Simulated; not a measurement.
Species: At III. Configuration: [Hg] 6p3 (the NIST ground configuration). Method: Dirac Kohn-Sham, exchange-only B88, spin-unpolarised, spherical densities, point nucleus; open shells fill j = l - 1/2 first; computed with a radial shooting solver on a logarithmic mesh with Libxc functionals.

Spin-orbit splittings of the eigenvalues, e(l+1/2) - e(l-1/2), with zeta = 2 splitting/(2l+1) and mean radii in bohr:

[
 {"shell": "2p", "occ.": "6", "splitting (eV)": "2601", "zeta (eV)": "1734", "<r> j=l-1/2": "0.05195", "<r> j=l+1/2": "0.06125"},
 {"shell": "3p", "occ.": "6", "splitting (eV)": "586.5", "zeta (eV)": "391.0", "<r> j=l-1/2": "0.1559", "<r> j=l+1/2": "0.1728"},
 {"shell": "3d", "occ.": "10", "splitting (eV)": "123.3", "zeta (eV)": "49.31", "<r> j=l-1/2": "0.1498", "<r> j=l+1/2": "0.1548"},
 {"shell": "4p", "occ.": "6", "splitting (eV)": "146.5", "zeta (eV)": "97.66", "<r> j=l-1/2": "0.3632", "<r> j=l+1/2": "0.3983"},
 {"shell": "4d", "occ.": "10", "splitting (eV)": "27.30", "zeta (eV)": "10.92", "<r> j=l-1/2": "0.4000", "<r> j=l+1/2": "0.4111"},
 {"shell": "4f", "occ.": "14", "splitting (eV)": "6.495", "zeta (eV)": "1.856", "<r> j=l-1/2": "0.4150", "<r> j=l+1/2": "0.4209"},
 {"shell": "5p", "occ.": "6", "splitting (eV)": "29.89", "zeta (eV)": "19.92", "<r> j=l-1/2": "0.8346", "<r> j=l+1/2": "0.9205"},
 {"shell": "5d", "occ.": "10", "splitting (eV)": "3.927", "zeta (eV)": "1.571", "<r> j=l-1/2": "1.101", "<r> j=l+1/2": "1.137"},
 {"shell": "6p", "occ.": "3", "splitting (eV)": "3.655", "zeta (eV)": "2.437", "<r> j=l-1/2": "2.207", "<r> j=l+1/2": "2.467"}
]

Run time: the calculation behind this took 0.19 s of wall time on one thread (processor not recorded).
